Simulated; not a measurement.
Reaction (substitution at a C–C bond): `BCC[SiH3]` + `FCS` → `FCSC[SiH3]` + `BC`

Computed with an electronic-structure code on PBE0-D4/def2-TZVP structures; ΔE is electronic, products minus reactants. CCSD(T)/CBS is the MP2 limit (def2-TZVPP, def2-QZVPP) plus CCSD(T) − MP2 in def2-TZVPP, frozen cores. This one scheme is used for every species. Functionals use def2-TZVPP. B3LYP here is the variant with VWN-RPA as its local correlation; programs differ in this. Each species was taken in one conformer, which may not be the lowest.

`BCC[SiH3]`:

Cartesian coordinates in Å:
```
B 1.931 -0.873 0.052
C 0.985 0.327 0.280
C -0.311 -0.403 -0.189
Si -1.799 0.736 -0.073
H 2.416 -1.063 -1.027
H 2.075 -1.700 0.908
H 1.161 1.200 -0.352
H 0.867 0.650 1.316
H -0.221 -0.746 -1.226
H -0.511 -1.291 0.422
H -1.578 1.931 -0.931
H -1.973 1.184 1.335
H -3.042 0.047 -0.517
```

`FCS`:

Cartesian coordinates in Å:
```
F -1.044 -0.621 -0.928
C 0.024 0.109 -0.461
S 0.736 -0.570 1.032
H -0.311 1.133 -0.299
H 0.814 0.087 -1.214
H -0.219 -0.138 1.870
```

`FCSC[SiH3]`:

```xyz
12

F     1.337    1.295    1.956
C     1.623    0.817    0.692
S     1.224   -0.905    0.503
C    -0.587   -0.816    0.485
Si   -1.247   -0.287   -1.196
H     1.071    1.430   -0.023
H     2.698    0.909    0.520
H    -0.935   -1.827    0.711
H    -0.923   -0.179    1.305
H    -0.648    1.013   -1.596
H    -0.886   -1.317   -2.202
H    -2.727   -0.133   -1.154
```

`BC`:

Z-matrix (Å, degrees):
```
C
B 1 1.548
H 1 1.091 2 115.2
H 1 1.105 2 103.3 3 -114.8
H 1 1.091 2 115.2 3 130.4
H 2 1.199 1 120.9 3 -157.0
H 2 1.199 1 120.9 3 26.7
```

```tsv
level	ΔE (kJ/mol)	difference from CCSD(T)/CBS
PBE-D4	-13.2	-2.4
r2SCAN-D4	-12.8	-2.0
PBE0-D4	-12.0	-1.2
B3LYP-D4	-14.6	-3.8
ωB97X-V	-12.8	-2.0
ωB97M-V	-12.4	-1.6
B2PLYP	-11.3	-0.5
PBE	-11.5	-0.7
r2SCAN	-12.4	-1.6
PBE0	-10.4	0.4
B3LYP	-11.8	-1.0
HF/def2-TZVPP	-10.4	0.4
MP2/def2-TZVPP	-8.9	1.9
SCS-MP2/def2-TZVPP	-8.7	2.1
CCSD/def2-TZVPP	-6.9	3.9
CCSD(T)/def2-TZVPP	-7.6	3.2
HF/def2-QZVPP	-10.2	0.6
MP2/def2-QZVPP	-10.6	0.2
SCS-MP2/def2-QZVPP	-10.5	0.3
HF/CBS(def2)	-10.2	0.6
MP2/CBS(def2)	-12.1	-1.3
CCSD/CBS(def2)	-10.1	0.7
CCSD(T)/CBS	-10.8	0
```

Largest T1 diagnostic among the species: 0.012.

CCSD(T)/CBS has its own doubt, a few kJ/mol and more with outer-core shells, so smaller differences from it don't rank the levels.

Wall-clock times of runs on species here (6 to 13 atoms): PBE0-D4/def2-TZVPP single point (4 runs), 1.3 to 4 s each on 2 to 4 threads; B3LYP-D4/def2-TZVPP single point (4 runs), 1.9 to 6.5 s each on 2 to 4 threads; B97M-V/def2-TZVPP single point (2 runs), 3.1 to 4.9 s each on 2 threads; wB97M-V/def2-TZVPP single point (4 runs), 3.8 to 17 s each on 2 to 4 threads; MP2/def2-QZVPP single point (3 runs), 7 to 30 s each on 2 to 4 threads; CCSD(T)/def2-TZVPP single point (4 runs), 7 s to 4.3 min each on 2 to 4 threads. They ran on Arm Neoverse V1 or Arm Neoverse V2 (where recorded). Some hosts were shared, and the program was a development build.
